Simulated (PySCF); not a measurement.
Several molecules and their computed UV-vis stick spectra, shuffled. Computed, not measured: TDDFT CAM-B3LYP/def2-SVPD, vertical, gas phase, core orbitals frozen in the response (PySCF). Geometries: PBE0-D3(BJ)/def2-SVP; one conformer of each isolated species. Triplets are in the Tamm–Dancoff approximation. Relativistic effects are left out although some hold elements past zinc.

A. `[SiH3][As]([SiH3])[SiH3]`
B. `CCc1sccc1`
C. `CN[Si@H](N)C#N`
D. `BrC1=CC=CC=C1`
E. `F[C@@H](Cl)Br`

Lowest singlet levels (six at most, fewer where fewer were computed) with oscillator strengths:

1. 5.58 eV (f 0.130); 5.87 eV (f 0.084); 6.11 eV (f 0.002); 6.37 eV (f 0.001); 6.47 eV (f 0.001); 6.94 eV (f 0.002); T1 3.65 eV
2. 6.04 eV (f 0.071); 6.20 eV (f 0.090 summed over 2 states); 6.45 eV (f 0.006); 6.46 eV (f 0.010); 7.03 eV (f 0.003); 7.04 eV (f 0.000); T1 5.39 eV
3. 5.30 eV (f 0.001); 5.76 eV (f 0.000); 5.88 eV (f 0.118); 6.69 eV (f 0.068); 6.77 eV (f 0.231); 6.82 eV (f 0.589); T1 3.98 eV
4. 5.94 eV (f 0.005); 6.06 eV (f 0.001); 7.12 eV (f 0.034); 7.47 eV (f 0.007); 7.93 eV (f 0.019); 8.15 eV (f 0.018); T1 5.23 eV
5. 6.34 eV (f 0.017); 6.49 eV (f 0.015); 6.76 eV (f 0.019); 7.07 eV (f 0.005); 7.13 eV (f 0.009); 7.35 eV (f 0.043); T1 5.76 eV

Question: Which spectrum belongs to which structure?

Answer: 1 = B, 2 = A, 3 = D, 4 = E, 5 = C.
- A: S1 at 6.04 eV, HOMO→LUMO (97%); Löwdin shares by element: HOMO arsenic 61%, silicon 28%; LUMO silicon 41%, arsenic 23% (atoms not listed hold the other 37%); HOMO -8.49 and LUMO 0.57 eV.
- B: S1 at 5.58 eV, HOMO→LUMO (94%); Löwdin shares by element: HOMO carbon 81% or more (atoms not listed hold the other 19%); LUMO carbon 49% or more, sulfur 23% (atoms not listed hold the other 28%); HOMO -7.82 and LUMO 0.66 eV.
- C: S1 at 6.34 eV, HOMO→LUMO+1 (90%); Löwdin shares by element: HOMO nitrogen 58% or more, carbon 13% or more, silicon 7%, hydrogen 6% or more (atoms not listed hold the other 16%); LUMO silicon 27%, nitrogen 26% or more, carbon 14% or more (atoms not listed hold the other 33%); HOMO -8.80 and LUMO 0.66 eV.
- D: S1 at 5.30 eV, HOMO→LUMO+1 (63%), HOMO-1→LUMO (34%); Löwdin shares by element: HOMO carbon 43% or more, bromine 33% (atoms not listed hold the other 24%); LUMO (one of a set within 0.03 eV) carbon 64% or more (atoms not listed hold the other 36%); HOMO -8.31 and LUMO 0.39 eV; point group C2v, 1 of its 6 listed states under f = 0.0005.
- E: S1 at 5.94 eV, HOMO→LUMO (89%); Löwdin shares by element: HOMO bromine 74%, chlorine 20%; LUMO bromine 54%, carbon 24%, chlorine 15%; HOMO -10.05 and LUMO -0.14 eV.
A and E have S1 within 0.11 eV of each other; their strongest listed levels stand at 6.20 eV (f 0.090) and 7.12 eV (f 0.034).

Cost: 5 timed runs behind this (TDDFT CAM-B3LYP/def2-SVPD; inputs of 5 to 15 atoms) needed 91 s to 3.5 min of wall time each (median 1.9 min), on one thread of various AMD EPYC and Intel Xeon processors (where recorded). Some hosts were shared with other jobs, which can slow a run.
